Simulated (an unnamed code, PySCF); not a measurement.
Caution: the restricted solution is unstable towards spin-unrestricted or complex orbitals, so a lower solution exists and this singlet may not be the ground state. This singlet is an excited state, 0.87 eV above the relaxed triplet at the level B3LYP/cc-pVTZ // B3LYP-D3(BJ)/def2-TZVP (unnamed code).

B3LYP has the VWN-RPA correlation part, as in Gaussian. 

```xyz
7

C     -0.8309     0.0960    -0.0032
N      0.4497     0.3193     0.4500
C      1.5109    -0.1954    -0.0213
N      2.5678    -0.6089    -0.3670
H     -1.4335    -0.1454     0.9104
H     -0.9788    -0.5783    -0.8418
H     -1.2853     1.1127    -0.1271
```

Charge 1, multiplicity 1.

**Question.** Give the Mulliken and meta-Löwdin atomic charges from B3LYP-D3(BJ)/def2-TZVP (PySCF).

**Answer.** 
| atom | Mulliken (e) | meta-Löwdin (e) |
|---|---|---|
| C1 | -0.23 | -0.19 |
| N2 | 0.05 | 0.11 |
| C3 | 0.23 | 0.28 |
| N4 | 0.17 | 0.09 |
| H5 | 0.29 | 0.27 |
| H6 | 0.21 | 0.18 |
| H7 | 0.29 | 0.27 |
